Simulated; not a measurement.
`[F][GeH]([SH])[Cl]` + CH₄ → `[CH3][GeH]([SH])[Cl]` + H–F  (formal exchange of groups at a Ge–F bond)

Program: an electronic-structure code. Geometries: PBE0-D4/def2-TZVP. ΔE: electronic, gas phase. CCSD(T)/CBS is the MP2 limit (def2-TZVPP, def2-QZVPP) plus CCSD(T) − MP2 in def2-TZVPP, frozen cores. This one scheme is used for every species. Functionals use def2-TZVPP. HSE06 is defined as in plane-wave codes. For Ge outer-core shells are correlated without core-valence functions, which leaves a few kJ/mol of doubt a bond. Scalar relativity is left out up to krypton. Each species was taken in one conformer, which may not be the lowest.

`[F][GeH]([SH])[Cl]`:

Z-matrix (Å, degrees):
```
Ge
S 1 2.189
Cl 1 2.132 2 111.4
F 1 1.729 2 109.6 3 114.7
H 1 1.526 2 112.0 3 -125.4
H 2 1.344 1 92.8 3 -46.4
```

CH₄:

```xyz
5

C     0.000    0.000    0.000
H     0.184    1.042   -0.259
H    -0.447   -0.513   -0.851
H    -0.679   -0.048    0.851
H     0.942   -0.482    0.260
```

`[CH3][GeH]([SH])[Cl]`:

Z-matrix (Å, degrees):
```
C
Ge 1 1.938
H 1 1.091 2 109.7
H 1 1.090 2 109.6 3 -120.5
H 1 1.090 2 109.5 3 120.0
S 2 2.212 1 112.3 3 -60.1
Cl 2 2.165 1 106.5 3 179.5
H 2 1.534 1 115.4 3 61.2
H 6 1.344 2 93.9 1 -46.9
```

H–F:

Cartesian coordinates in Å:
```
F -0.404 0.069 0.209
H 0.404 -0.069 -0.209
```

(1) Is it downhill or uphill in electronic energy at CCSD(T)/CBS, and by how much? (An estimate is asked.)

(2) What do these levels give: BLYP-D4, HSE06-D4, PBE, revPBE, BLYP, r2SCANh, r2SCAN0, MP2/def2-TZVPP, SCS-MP2/def2-TZVPP, CCSD/def2-TZVPP, HF/def2-QZVPP, SCS-MP2/def2-QZVPP? (Best estimate.)

Largest T1 diagnostic among the species: 0.011.

Results:

(1) The program gave: Uphill: ΔE = +0.63 eV.

(2) The calculation gave: BLYP-D4 0.81, HSE06-D4 0.67, PBE 0.76, revPBE 0.78, BLYP 0.90, r2SCANh 0.79, r2SCAN0 0.76, MP2/def2-TZVPP 0.63, SCS-MP2/def2-TZVPP 0.72, CCSD/def2-TZVPP 0.69, HF/def2-QZVPP 0.93, SCS-MP2/def2-QZVPP 0.70 eV.

Leaving LDA and LC-ωPBE aside and taking each functional with its dispersion term where it has one, the values, not all of them listed here, spread over 0.22 eV, from HSE06-D4 to B97M-V. LDA lies −0.09 eV from PBE without D4. At CCSD(T), def2-SVP lies +0.26 eV from the extrapolated value and def2-TZVPP +0.04 eV. In def2-TZVPP, CCSD(T) changes the Hartree–Fock value by −0.24 eV (the triples alone add −0.01 eV) and MP2 changes it by −0.28 eV.

Wall times of runs on species here (2 to 9 atoms): BLYP-D4/def2-TZVPP single point (4 runs), 0.15 to 3.3 s each on 2 threads; PBE0-D4/def2-TZVPP single point (4 runs), 0.15 to 4.9 s each on 2 threads; CCSD(T)/def2-QZVPP single point (2 runs), 0.75 to 4.8 s each on 2 threads; HSE06-D4/def2-TZVPP single point, 4.1 s on 2 threads; PBE0-D4/def2-TZVP relaxation (4 runs), 0.76 to 39 s each on 2 threads, plus one NVIDIA H100 GPU for one of the runs; PBE0-D4/def2-TZVP vibrational analysis (4 runs), 1.2 s to 1.7 min each on 2 threads, plus one NVIDIA H100 GPU for one of the runs. The processor was AMD EPYC 7R13 (where recorded). Some hosts and some GPUs were shared with other jobs. The program was a development build.
